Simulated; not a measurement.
Reactions of CuH₆NSi₂, SMILES `[SiH3][N]([SiH3])[Cu]`.

Calculated with an electronic-structure code (gas phase, PBE0-D4/def2-TZVP geometries, no zero-point term in ΔE). CCSD(T)/CBS is the MP2 limit (def2-TZVPP, def2-QZVPP) plus CCSD(T) − MP2 in def2-TZVPP, frozen cores. This one scheme is used for every species, atoms too. DFT in def2-TZVPP. No spin–orbit coupling; open shells (•) take unrestricted orbitals. Spin–orbit coupling would lower the free atoms: a little for Si. def2 core potentials past Kr. Bonds to Br, Cu, I are less sure, by a few kJ/mol each and by 10 to 20 or more in all where they break to atoms, as the def2 sets lack core-valence functions. Scalar relativity is left out up to krypton. Each species was taken in one conformer, which may not be the lowest.

| reaction | MP2/CBS(def2) (eV) | CCSD/CBS(def2) (eV) | ωB97X-V (eV) | PBE0-D4 (eV) |
| --- | --- | --- | --- | --- |
| `[SiH3][N]([SiH3])[Cu]` → Cu• + `[SiH3][N][SiH3]`• | 3.65 | 3.03 | 3.05 | 2.87 |
| `[SiH3][N]([SiH3])[Cu]` + HI → `[Cu][I]` + `[SiH3]N[SiH3]` | -1.58 | -1.72 | -1.62 | -1.64 |
| `[SiH3][N]([SiH3])[Cu]` + benzene → `[Cu][c]1ccccc1` + `[SiH3]N[SiH3]` | 0.44 | 0.54 | 0.47 | 0.38 |
| `[SiH3][N]([SiH3])[Cu]` + HBr → `[Cu][Br]` + `[SiH3]N[SiH3]` | -1.32 | -1.49 | -1.43 | -1.41 |
| `[SiH3][N]([SiH3])[Cu]` + trimethylsilanol → `C[Si](C)(C)[O][Cu]` + `[SiH3]N[SiH3]` | 0.03 | -0.02 | -0.02 | 0.06 |
| `[SiH3][N]([SiH3])[Cu]` → Cu• + 6 H• + N• + 2 Si• | 30.40 | 29.89 | 30.48 | 29.60 |
| `[SiH3][N]([SiH3])[Cu]` + tert-butanol → `CC(C)(C)[O][Cu]` + `[SiH3]N[SiH3]` | 0.31 | 0.25 | 0.22 | 0.25 |

Question: Give the CCSD(T)/CBS values in the same order. (Estimate.)

Answer: the program gave: 3.20, -1.62, 0.47, -1.39, 0.00, 30.29, 0.25 eV.

Largest T1 diagnostic: 0.029, for `CC(C)(C)[O][Cu]`, so its coupled-cluster energy is less sure.

Wall-clock times of runs on species here (2 to 15 atoms): PBE0-D4/def2-TZVPP single point (13 runs), 0.35 to 22 s each on 2 to 4 threads, plus one NVIDIA H100 GPU for 3 of the runs; PBE0-D4/def2-TZVP vibrational analysis (11 runs), 3.5 s to 3.6 min each on 2 to 4 threads, plus one NVIDIA H100 GPU for 4 of the runs. They ran on various AMD EPYC and Arm Neoverse processors (where recorded). Some hosts and some GPUs were shared, and the program was a development build.
